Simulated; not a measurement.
Results of a calculation; reference values are marked as such.
All-electron atom: Ds in [Hg] 5f14 6p4 6d9 7s1 6f2 (a chosen configuration; the ground configuration is not known).

Code: a radial shooting solver on a logarithmic mesh with Libxc functionals. Model: Dirac Kohn-Sham, PBE, spin-unpolarised, spherical densities, finite nucleus; open shells fill j = l - 1/2 first; Fermi nuclear charge, rms radius 6.05 fm (estimated from 0.836 A^(1/3) + 0.57 fm).

Energy parts (hartree):
total: -45057.9509
kinetic: 63023.0700
electron-nucleus: -123514.4075
Hartree: 16110.0566
exchange-correlation: -676.6699

Orbitals (lengths in bohr, moments of r in powers of bohr; <r^-3> diverges for s and p1/2):
orbital,occ.,eigenvalue (hartree),<r^4>,<r>,<r^-3>
1s1/2,2,-6696.202,7.021e-08,0.01017,-
2s1/2,2,-1348.701,8.527e-06,0.04172,-
2p1/2,2,-1313.520,4.481e-06,0.03253,-
2p3/2,4,-953.9429,0.00001274,0.04556,69090
3s1/2,2,-359.7282,0.0003064,0.1103,-
3p1/2,2,-342.4528,0.0002478,0.1021,-
3p3/2,4,-255.9073,0.0005259,0.1253,18610
3d3/2,4,-228.6473,0.0003176,0.1069,3368
3d5/2,6,-213.5119,0.0003852,0.1133,2277
4s1/2,2,-101.9304,0.005781,0.2368,-
4p1/2,2,-93.50258,0.005584,0.2324,-
4p3/2,4,-69.03987,0.01068,0.2750,5407
4d3/2,4,-55.86233,0.01020,0.2666,953.8
4d5/2,6,-51.83259,0.01194,0.2781,622.0
4f5/2,6,-34.51779,0.009954,0.2577,168.1
4f7/2,8,-33.34179,0.01071,0.2630,152.8
5s1/2,2,-26.26651,0.08548,0.4707,-
5p1/2,2,-22.53996,0.09396,0.4791,-
5p3/2,4,-15.65568,0.1796,0.5639,1513
5d3/2,4,-10.21143,0.2433,0.5993,239.2
5d5/2,6,-9.22540,0.2883,0.6253,152.6
6s1/2,2,-5.02170,1.563,0.9732,-
6p1/2,2,-3.71530,2.128,1.043,-
5f5/2,6,-2.87163,0.6947,0.7408,29.44
5f7/2,8,-2.67315,0.7692,0.7587,26.23
6p3/2,2,-2.33238,4.795,1.274,284.4
6d3/2,4,-0.85257,15.74,1.653,28.42
7s1/2,1,-0.74885,53.20,2.324,-
6d5/2,5,-0.73970,20.43,1.759,17.06
7p1/2,0,-0.45894,108.8,2.741,-
7p3/2,0,-0.29959,279.2,3.456,31.71
7d3/2,0,-0.08650,3289,6.275,1.401
7d5/2,0,-0.08089,3981,6.623,0.8625
6f5/2,2,-0.02188,23290,10.27,0.01552
6f7/2,0,-0.02180,23490,10.30,0.01426

The highest occupied level is 6f5/2 at -0.595 eV. The configuration is held as typed, so some empty levels lie below it. The electron density at the nucleus is 2.917e+07 e/bohr^3.

Timing: the run behind this needed 0.34 s of wall time on one thread (processor not recorded).
